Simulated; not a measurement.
As4+, 29 electrons, occupied as [Ar] 3d10 4s1.

All-electron calculation, non-relativistic Kohn-Sham, LDA (Slater exchange, Perdew-Wang correlation), spin-polarised, spherical densities, point nucleus; open shells are filled with parallel spins first. Program: a radial shooting solver on a logarithmic mesh with Libxc functionals.

Energy parts (eV):
| part | energy |
|---|---|
| total | -60644.604 |
| kinetic | 60590.736 |
| electron-nucleus | -143712.203 |
| Hartree | 24608.020 |
| exchange-correlation | -2131.157 |

Orbitals (lengths in bohr, moments of r in powers of bohr):
orbital  occ.  eigenvalue (eV)     <r^2>
1s up       1        -11571.01  0.002888
1s down     1        -11570.89  0.002888
2s up       1        -1495.191   0.05046
2s down     1        -1495.126   0.05046
2p up       3        -1343.871   0.03915
2p down     3        -1343.801   0.03915
3s up       1        -233.3219    0.4286
3s down     1        -233.1683    0.4279
3p up       3        -182.1656    0.4537
3p down     3        -181.9875    0.4523
3d up       5         -91.8943    0.5554
3d down     5         -91.6138    0.5479
4s up       1         -57.2985     3.217
4s down     0         -55.4798     3.231
4p up       0         -45.4783     4.020
4p down     0         -43.6917     4.095
4d up       0         -28.1769     6.923
4d down     0         -26.8247     7.374
4f up       0         -16.1724     14.31
4f down     0         -15.5117     15.93
5s up       0         -24.4681     13.63
5s down     0         -23.9757     14.09

The highest occupied level is 4s up at -57.299 eV. The electron density at the nucleus is 2.462e+04 e/bohr^3. Spin moment in Bohr magnetons: 1. Virial ratio -V/T = 2.00089. The density falls to 0.001 e/bohr^3 at r = 2.84 bohr. The spin density at the nucleus is 22.19 e/bohr^3 (1s 0.12, 2s 0.04, 3s -0.13, 4s 22.16), a Fermi contact field of 1.16e+03 T. Summed over all electrons, <r^2> = 12.65 bohr^2, which gives a Langevin (diamagnetic) susceptibility term of -10 x 10^-6 cm^3/mol.

The run behind this took 3.5 s of wall time on one thread (processor not recorded).
